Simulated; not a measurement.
Reaction (redistribution): `F[SiH2]C[TeH]` + `NC#C[SiH3]` → `NC#C[TeH]` + `F[SiH2]C[SiH3]`

Computed with an electronic-structure code on PBE0-D4/def2-TZVP structures; ΔE is electronic, products minus reactants. CCSD(T)/CBS is the MP2 limit (def2-TZVPP, def2-QZVPP) plus CCSD(T) − MP2 in def2-TZVPP, frozen cores. Functionals use def2-TZVPP. Elements past krypton have def2 core potentials. For Te outer-core shells are correlated without core-valence functions, which leaves a few kJ/mol of doubt a bond. One conformer a species, not always the lowest.

`F[SiH2]C[TeH]`:

```xyz
9

F     0.520    1.838   -0.406
Si    0.830    0.285   -0.655
C    -0.089   -0.731    0.595
Te   -2.207   -0.358    0.535
H     0.394   -0.062   -2.027
H     2.298    0.117   -0.506
H     0.271   -0.589    1.614
H     0.013   -1.790    0.341
H    -2.028    1.289    0.510
```

`NC#C[SiH3]`:

```xyz
9

N    -0.872   -1.724    1.487
C    -0.397   -0.782    0.670
C     0.019    0.045   -0.114
Si    0.642    1.278   -1.275
H    -0.186   -2.254    2.002
H    -1.679   -1.471    2.036
H     2.114    1.411   -1.122
H     0.009    2.595   -1.001
H     0.349    0.902   -2.683
```

`NC#C[TeH]`:

Cartesian coordinates in Å:
```
N -1.478 0.493 -0.825
C -0.338 0.222 -0.195
C 0.685 -0.095 0.374
Te 2.427 -0.339 1.325
H -2.226 0.897 -0.285
H -1.421 0.824 -1.774
H 2.351 -2.002 1.381
```

`F[SiH2]C[SiH3]`:

```xyz
11

F     1.290   -1.932    0.132
Si    1.370   -0.517   -0.617
C    -0.316    0.252   -0.656
Si   -1.174    0.389    1.008
H     2.319    0.337    0.139
H     1.895   -0.775   -1.982
H    -0.207    1.261   -1.073
H    -0.958   -0.309   -1.344
H    -1.516   -0.958    1.529
H    -0.279    1.069    1.983
H    -2.424    1.184    0.881
```

```csv
level,ΔE (eV)
ωB97X-V,0.21
CCSD(T)/def2-TZVPP,0.24
```

**Question.** What does CCSD(T)/CBS give? (An estimate is asked.)

**Answer.** Computed: +0.29 eV. The listed levels differ from it by -0.08, -0.05 eV.

Largest T1 diagnostic among the species: 0.013.

CCSD(T)/CBS has its own doubt, a few kJ/mol and more with outer-core shells, so smaller differences from it don't rank the levels.

Wall-clock times of runs on species here (7 to 11 atoms): PBE0-D4/def2-TZVPP single point (4 runs), 2.2 to 3 s each on 2 to 4 threads; wB97X-V/def2-TZVPP single point (4 runs), 6.5 to 8.5 s each on 2 to 4 threads; MP2/def2-QZVPP single point (4 runs), 15 to 19 s each on 2 to 4 threads; PBE0-D4/def2-TZVP relaxation (4 runs), 18 to 30 s each on 2 to 4 threads; CCSD(T)/def2-TZVPP single point (4 runs), 71 s to 2 min each on 2 to 4 threads; PBE0-D4/def2-TZVP vibrational analysis (2 runs), 1.9 to 2 min each on 2 threads. They ran on Arm Neoverse V1 or Arm Neoverse V2. The hosts were shared, so the times are rough. The program was a development build.
